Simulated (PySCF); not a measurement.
PySCF input for GeH2, SMILES [GeH2] (connectivity only; charge and spin as stated), charge +1, multiplicity 2, B3LYP/def2-TZVPD. Geometry: B3LYP-D3(BJ)/def2-TZVPD. The multiplicity is an assumed one; other spin states were not compared. The isomer is the one that the SMILES or the coordinates give; other isomers of the formula were not compared.

```python
import numpy as np
from pyscf import gto, scf, dft, lo
from pyscf.data import radii
from pyscf.prop.polarizability import uks as pol

mol = gto.M(
    atom='''
    Ge    0.00000000    0.00000000    0.04566757
    H     0.00000000    1.35176753   -0.73068118
    H     0.00000000   -1.35176754   -0.73068118
    ''',
    basis='def2-TZVPD',
    charge=1,
    spin=1,
    max_memory=1600,
    verbose=4,
)
mf = dft.UKS(mol, xc='b3lyp').density_fit(auxbasis='def2-universal-jkfit')
mf.grids.level = 3
mf.conv_tol = 1e-10
mf.max_cycle = 100
mf.kernel()
fine, coarse = mf.grids, dft.Grids(mol).set(level=1).build(with_non0tab=True)
for _ in range(3):  # follow internal instabilities
    mf.grids = coarse
    mo, _, stable, _ = mf.stability(return_status=True, nroots=4)
    mf.grids = fine
    if stable:
        break
    mf.kernel(mf.make_rdm1(mo, mf.mo_occ))
mf.analyze()

# [left out here: the lines that compute and print the populations, bond orders and multipoles]
```

Output:

```
[...]
MO #1   energy= -399.077069940794  | -399.075601352373  occ= 1 | 1
MO #2   energy= -50.1162230197043  | -50.1153515200364  occ= 1 | 1
MO #3   energy= -44.6398568331206  | -44.6393551925269  occ= 1 | 1
MO #4   energy= -44.6372606540856  | -44.6347230966697  occ= 1 | 1
MO #5   energy= -44.6346037716457  | -44.6339882106077  occ= 1 | 1
MO #6   energy= -6.54852304950284  | -6.54600582709087  occ= 1 | 1
MO #7   energy= -4.72751183054774  | -4.72592168049171  occ= 1 | 1
MO #8   energy= -4.71850222224945  | -4.71312681413049  occ= 1 | 1
MO #9   energy= -4.71162170894876  | -4.71097005208899  occ= 1 | 1
MO #10  energy= -1.5479794090558   | -1.54507883195138  occ= 1 | 1
MO #11  energy= -1.54587798115291  | -1.5417665884303   occ= 1 | 1
MO #12  energy= -1.5406984836019   | -1.53972639814902  occ= 1 | 1
MO #13  energy= -1.5352411064631   | -1.53150742214393  occ= 1 | 1
MO #14  energy= -1.5333188854537   | -1.53011927976687  occ= 1 | 1
MO #15  energy= -0.826703661031378 | -0.800105984608651 occ= 1 | 1
MO #16  energy= -0.642043186570925 | -0.618871726746671 occ= 1 | 1
MO #17  energy= -0.526274085064358 | -0.416548885043038 occ= 1 | 0
MO #18  energy= -0.391365268675385 | -0.378708679796276 occ= 0 | 0
MO #19  energy= -0.235957961141692 | -0.222728298322429 occ= 0 | 0
MO #20  energy= -0.190745190843518 | -0.167669933877362 occ= 0 | 0
MO #21  energy= -0.150362906883098 | -0.14680077646218  occ= 0 | 0
MO #22  energy= -0.1110377674322   | -0.110302420337375 occ= 0 | 0
MO #23  energy= -0.104353207447269 | -0.0923217296076693 occ= 0 | 0
MO #24  energy= -0.102831410516064 | -0.0918185143352603 occ= 0 | 0
MO #25  energy= -0.0798218939295188 | -0.0781388417541047 occ= 0 | 0
MO #26  energy= -0.0372337762167225 | -0.0263947562359297 occ= 0 | 0
MO #27  energy= -0.0202290325497749 | -0.0141631233759227 occ= 0 | 0
MO #28  energy= 0.00418671647383917 | 0.011152522064493  occ= 0 | 0
MO #29  energy= 0.0144349568249975 | 0.01849258576026   occ= 0 | 0
MO #30  energy= 0.0455253503952617 | 0.0507702794113571 occ= 0 | 0
MO #31  energy= 0.0579562024764861 | 0.0598565157213304 occ= 0 | 0
MO #32  energy= 0.0866685227641844 | 0.101257480252229  occ= 0 | 0
MO #33  energy= 0.101534139147178  | 0.112885552987025  occ= 0 | 0
MO #34  energy= 0.113262162945587  | 0.120995161034482  occ= 0 | 0
MO #35  energy= 0.120337221556393  | 0.12428497307949   occ= 0 | 0
MO #36  energy= 0.135995796488456  | 0.139843767711325  occ= 0 | 0
MO #37  energy= 0.141183927410689  | 0.146915835924466  occ= 0 | 0
MO #38  energy= 0.17188112664948   | 0.180871932692005  occ= 0 | 0
MO #39  energy= 0.197745348102841  | 0.20539692766923   occ= 0 | 0
MO #40  energy= 0.24864929066432   | 0.251443150293255  occ= 0 | 0
MO #41  energy= 0.299818180191536  | 0.31730820153948   occ= 0 | 0
MO #42  energy= 0.377583199636464  | 0.389948931059315  occ= 0 | 0
MO #43  energy= 0.414627812142975  | 0.425569373747712  occ= 0 | 0
MO #44  energy= 0.719458413873433  | 0.721326125117041  occ= 0 | 0
MO #45  energy= 0.725984086720135  | 0.742465900419025  occ= 0 | 0
MO #46  energy= 0.73275940883292   | 0.752913559115659  occ= 0 | 0
MO #47  energy= 0.736343888267721  | 0.754467236456073  occ= 0 | 0
MO #48  energy= 0.737079696728543  | 0.765341736866038  occ= 0 | 0
MO #49  energy= 0.762787507586507  | 0.788868352960812  occ= 0 | 0
MO #50  energy= 0.775548240874276  | 0.792383070779718  occ= 0 | 0
MO #51  energy= 0.790377552618614  | 0.805152453786548  occ= 0 | 0
MO #52  energy= 0.794545810386983  | 0.820032883687518  occ= 0 | 0
MO #53  energy= 0.823489782621755  | 0.849034505212458  occ= 0 | 0
MO #54  energy= 0.89364921687977   | 0.904733545706799  occ= 0 | 0
MO #55  energy= 0.996365121724884  | 1.02150558622715   occ= 0 | 0
MO #56  energy= 1.44494587440217   | 1.46905123016692   occ= 0 | 0
MO #57  energy= 1.5275794052135    | 1.54961930436384   occ= 0 | 0
MO #58  energy= 1.5845765213701    | 1.60538753270927   occ= 0 | 0
MO #59  energy= 1.71704814183485   | 1.74334034927392   occ= 0 | 0
MO #60  energy= 2.03322274378333   | 2.05724343285719   occ= 0 | 0
MO #61  energy= 2.14216796412256   | 2.16192499401456   occ= 0 | 0
MO #62  energy= 2.22269879692622   | 2.24365311800685   occ= 0 | 0
MO #63  energy= 2.4005560467155    | 2.42088270008014   occ= 0 | 0
MO #64  energy= 2.40485042461782   | 2.42246204687753   occ= 0 | 0
MO #65  energy= 2.42320619416093   | 2.43251327822427   occ= 0 | 0
MO #66  energy= 2.42879008185271   | 2.44083171512564   occ= 0 | 0
MO #67  energy= 2.55815564282512   | 2.5709765001051    occ= 0 | 0
MO #68  energy= 2.59441732194768   | 2.61504787843412   occ= 0 | 0
MO #69  energy= 3.38606474355863   | 3.39108362193401   occ= 0 | 0
MO #70  energy= 3.64333439325731   | 3.66230961290121   occ= 0 | 0
MO #71  energy= 3.98897198498523   | 3.99393167988457   occ= 0 | 0
MO #72  energy= 5.1482150904086    | 5.15420186723663   occ= 0 | 0

To work with the spin densities directly, `use mulliken_meta_spin()` only printing them here.

 ** Mulliken spin pop alpha/beta on meta-lowdin orthogonal AOs **
 ** Mulliken Spin Density (per AO)  **
spin_pop of  0 Ge 1s        0.00000
spin_pop of  0 Ge 2s        0.00000
spin_pop of  0 Ge 3s        0.00001
spin_pop of  0 Ge 4s        0.15232
spin_pop of  0 Ge 5s        0.00065
spin_pop of  0 Ge 6s        0.00009
spin_pop of  0 Ge 7s        0.00004
spin_pop of  0 Ge 2px      -0.00000
spin_pop of  0 Ge 2py      -0.00000
spin_pop of  0 Ge 2pz       0.00000
spin_pop of  0 Ge 3px      -0.00001
spin_pop of  0 Ge 3py      -0.00001
spin_pop of  0 Ge 3pz       0.00003
spin_pop of  0 Ge 4px      -0.00000
spin_pop of  0 Ge 4py      -0.02940
spin_pop of  0 Ge 4pz       0.64443
spin_pop of  0 Ge 5px       0.00000
spin_pop of  0 Ge 5py       0.00068
spin_pop of  0 Ge 5pz       0.00508
spin_pop of  0 Ge 6px      -0.00000
spin_pop of  0 Ge 6py       0.00004
spin_pop of  0 Ge 6pz       0.00009
spin_pop of  0 Ge 3dxy     -0.00002
spin_pop of  0 Ge 3dyz     -0.00015
spin_pop of  0 Ge 3dz^2    -0.00008
spin_pop of  0 Ge 3dxz     -0.00007
spin_pop of  0 Ge 3dx2-y2    0.00009
spin_pop of  0 Ge 4dxy      0.00002
spin_pop of  0 Ge 4dyz     -0.00030
spin_pop of  0 Ge 4dz^2    -0.00009
spin_pop of  0 Ge 4dxz      0.00006
spin_pop of  0 Ge 4dx2-y2    0.00118
spin_pop of  0 Ge 5dxy      0.00000
spin_pop of  0 Ge 5dyz     -0.00016
spin_pop of  0 Ge 5dz^2    -0.00003
spin_pop of  0 Ge 5dxz      0.00001
spin_pop of  0 Ge 5dx2-y2    0.00048
spin_pop of  0 Ge 6dxy      0.00000
spin_pop of  0 Ge 6dyz     -0.00001
spin_pop of  0 Ge 6dz^2     0.00007
spin_pop of  0 Ge 6dxz      0.00001
spin_pop of  0 Ge 6dx2-y2    0.00002
spin_pop of  0 Ge 7dxy      0.00000
spin_pop of  0 Ge 7dyz      0.00002
spin_pop of  0 Ge 7dz^2     0.00001
spin_pop of  0 Ge 7dxz      0.00000
spin_pop of  0 Ge 7dx2-y2   -0.00001
spin_pop of  0 Ge 4f-3     -0.00001
spin_pop of  0 Ge 4f-2     -0.00000
spin_pop of  0 Ge 4f-1     -0.00001
spin_pop of  0 Ge 4f+0     -0.00004
spin_pop of  0 Ge 4f+1     -0.00000
spin_pop of  0 Ge 4f+2      0.00018
spin_pop of  0 Ge 4f+3      0.00000
spin_pop of  1 H 1s        0.11084
spin_pop of  1 H 2s        0.00063
spin_pop of  1 H 3s        0.00010
spin_pop of  1 H 2px       0.00000
spin_pop of  1 H 2py       0.00046
spin_pop of  1 H 2pz      -0.00013
spin_pop of  1 H 3px      -0.00000
spin_pop of  1 H 3py       0.00011
spin_pop of  1 H 3pz       0.00039
spin_pop of  2 H 1s        0.11084
spin_pop of  2 H 2s        0.00063
spin_pop of  2 H 3s        0.00010
spin_pop of  2 H 2px       0.00000
spin_pop of  2 H 2py       0.00046
spin_pop of  2 H 2pz      -0.00013
spin_pop of  2 H 3px      -0.00000
spin_pop of  2 H 3py       0.00011
spin_pop of  2 H 3pz       0.00039
 ** Mulliken Spin Density (per atom)  **
spin density of  0 Ge =      0.77519
spin density of  1 H =      0.11241
spin density of  2 H =      0.11241
 ** Mulliken pop alpha/beta on meta-lowdin orthogonal AOs **
 ** Mulliken pop       alpha | beta **
pop of  0 Ge 1s        0.99999 | 0.99999
pop of  0 Ge 2s        0.99984 | 0.99984
pop of  0 Ge 3s        0.99945 | 0.99944
pop of  0 Ge 4s        0.83486 | 0.68254
pop of  0 Ge 5s        0.00487 | 0.00423
pop of  0 Ge 6s        0.00058 | 0.00049
pop of  0 Ge 7s        0.00015 | 0.00011
pop of  0 Ge 2px       0.99998 | 0.99998
pop of  0 Ge 2py       0.99998 | 0.99998
pop of  0 Ge 2pz       0.99998 | 0.99998
pop of  0 Ge 3px       0.99988 | 0.99988
pop of  0 Ge 3py       0.99992 | 0.99993
pop of  0 Ge 3pz       0.99993 | 0.99990
pop of  0 Ge 4px       0.00006 | 0.00007
pop of  0 Ge 4py       0.42825 | 0.45765
pop of  0 Ge 4pz       0.66248 | 0.01805
pop of  0 Ge 5px       0.00005 | 0.00005
pop of  0 Ge 5py       0.01155 | 0.01087
pop of  0 Ge 5pz       0.00596 | 0.00088
pop of  0 Ge 6px       0.00004 | 0.00004
pop of  0 Ge 6py       0.00034 | 0.00030
pop of  0 Ge 6pz       0.00017 | 0.00008
pop of  0 Ge 3dxy      0.99984 | 0.99986
pop of  0 Ge 3dyz      0.99961 | 0.99977
pop of  0 Ge 3dz^2     0.99981 | 0.99989
pop of  0 Ge 3dxz      0.99983 | 0.99991
pop of  0 Ge 3dx2-y2    0.99965 | 0.99957
pop of  0 Ge 4dxy      0.00010 | 0.00008
pop of  0 Ge 4dyz      0.00230 | 0.00260
pop of  0 Ge 4dz^2     0.00017 | 0.00026
pop of  0 Ge 4dxz      0.00011 | 0.00005
pop of  0 Ge 4dx2-y2    0.00178 | 0.00060
pop of  0 Ge 5dxy      0.00003 | 0.00003
pop of  0 Ge 5dyz      0.00093 | 0.00108
pop of  0 Ge 5dz^2     0.00007 | 0.00010
pop of  0 Ge 5dxz      0.00003 | 0.00002
pop of  0 Ge 5dx2-y2    0.00082 | 0.00034
pop of  0 Ge 6dxy      0.00001 | 0.00001
pop of  0 Ge 6dyz      0.00018 | 0.00019
pop of  0 Ge 6dz^2     0.00009 | 0.00002
pop of  0 Ge 6dxz      0.00001 | 0.00000
pop of  0 Ge 6dx2-y2    0.00008 | 0.00006
pop of  0 Ge 7dxy      0.00001 | 0.00001
pop of  0 Ge 7dyz      0.00005 | 0.00003
pop of  0 Ge 7dz^2     0.00004 | 0.00003
pop of  0 Ge 7dxz      0.00001 | 0.00000
pop of  0 Ge 7dx2-y2    0.00008 | 0.00008
pop of  0 Ge 4f-3      0.00008 | 0.00010
pop of  0 Ge 4f-2      0.00000 | 0.00000
pop of  0 Ge 4f-1      0.00003 | 0.00004
pop of  0 Ge 4f+0      0.00014 | 0.00018
pop of  0 Ge 4f+1      0.00000 | 0.00000
pop of  0 Ge 4f+2      0.00053 | 0.00036
pop of  0 Ge 4f+3      0.00000 | 0.00000
pop of  1 H 1s        0.51416 | 0.40332
pop of  1 H 2s        0.00458 | 0.00395
pop of  1 H 3s        0.00032 | 0.00022
pop of  1 H 2px       0.00001 | 0.00001
pop of  1 H 2py       0.00226 | 0.00180
pop of  1 H 2pz       0.00042 | 0.00055
pop of  1 H 3px       0.00000 | 0.00000
pop of  1 H 3py       0.00031 | 0.00021
pop of  1 H 3pz       0.00056 | 0.00018
pop of  2 H 1s        0.51416 | 0.40332
pop of  2 H 2s        0.00458 | 0.00395
pop of  2 H 3s        0.00032 | 0.00022
pop of  2 H 2px       0.00001 | 0.00001
pop of  2 H 2py       0.00226 | 0.00180
pop of  2 H 2pz       0.00042 | 0.00055
pop of  2 H 3px       0.00000 | 0.00000
pop of  2 H 3py       0.00031 | 0.00021
pop of  2 H 3pz       0.00056 | 0.00018
In total            17.00000 | 16.00000
 [note: PySCF takes these on meta-Lowdin orbitals]
 ** Mulliken atomic charges   ( Nelec_alpha | Nelec_beta ) **
charge of  0Ge =      0.86571  (    15.95474     15.17955 )
charge of  1H =      0.06715  (     0.52263      0.41022 )
charge of  2H =      0.06715  (     0.52263      0.41022 )

WARN: System has nonzero charge 1; the dipole moment is origin-dependent.
Location of origin: [0. 0. 0.]

Dipole moment(X, Y, Z, Debye):  0.00000, -0.00000, -0.31302
Mulliken charges [0.8129 0.0935 0.0935] spin [0.7324 0.1338 0.1338]
lowdin charges [ 1.2447 -0.1224 -0.1224] spin [0.7249 0.1376 0.1376]
meta_lowdin charges [0.8657 0.0671 0.0671] spin [0.7752 0.1124 0.1124]
bond order Ge1-H2: Mayer 0.845, Wiberg (Lowdin) 1.152
bond order Ge1-H3: Mayer 0.845, Wiberg (Lowdin) 1.152
bond order H2-H3: Mayer 0.047, Wiberg (Lowdin) 0.163
dipole / D [ 0.    -0.    -0.313] traceless quadrupole (Buckingham) / D A [[ 1.4149  0.     -0.    ]
 [ 0.      0.1333  0.    ]
 [-0.      0.     -1.5482]]
ESP charges [0.8807 0.0596 0.0596]
Isotropic polarizability 23.5268892381
Polarizability anisotropy 8.85201520767
```

The calculation finished and met its thresholds.
